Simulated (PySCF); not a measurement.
Isomers of C3H13OPSi3, one GFN2-xTB conformer each. Single-point energies are computed at PBE0/pcSseg-1 (PySCF, gas phase, no added dispersion term), electronic only.

Question: Rank them by PBE0/pcSseg-1 energy, lowest first (kJ/mol).
A. `[O:1]=[CH:2][SiH2:3][C@@H:4]([CH2:5][SiH3:6])[SiH2:7][PH2:8]` with O1–C2–Si3–C4 -13°, C2–Si3–C4–C5 -60°, Si3–C4–C5–Si6 -71°, Si3–C4–Si7–P8 170°, C4–Si7–P8–H -175° and -82°
B. `[CH2:1]=[CH:2][Si@@H:3]([O:4][SiH3:5])[Si@H:6]([CH3:7])[PH2:8]` with C1–C2–Si3–O4 -4°, C2–Si3–O4–Si5 44°, C2–Si3–Si6–C7 124°, Si3–Si6–P8–H -160° and -67°

Answer: B (0.0), A (231.2).

As drawn, the lower has an Si–O bond, an Si–Si bond and a C=C bond outside aromatic rings, which the higher lacks; the higher has a C=O bond, which the lower lacks. GFN2-xTB itself gives, in the same order: 0.0, 293.6. Both levels put the same isomer lowest.

Which frontier levels, dipoles and rotational constants go with these structures?

| SMILES | HOMO (eV, PBE0/pcSseg-1) | LUMO (eV) | dipole (D) | A, B, C (MHz) |
| --- | --- | --- | --- | --- |
| C=C[Si@@H](O[SiH3])[Si@H](C)P | -7.26 | -0.57 | 0.91 | 1278, 572.2, 477.9 |
| O=C[SiH2][C@@H](C[SiH3])[SiH2]P | -7.04 | -1.59 | 2.19 | 985.8, 676.7, 474.1 |

Run times: of two timed runs behind this (PBE0/pcSseg-1 NMR shielding; inputs of 21 atoms), the shorter took 44 s of wall time and the longer 3 min, on one thread of Intel Xeon 6975P-C or Intel Xeon at 2.5 GHz. The hosts were shared, so the times are rough.
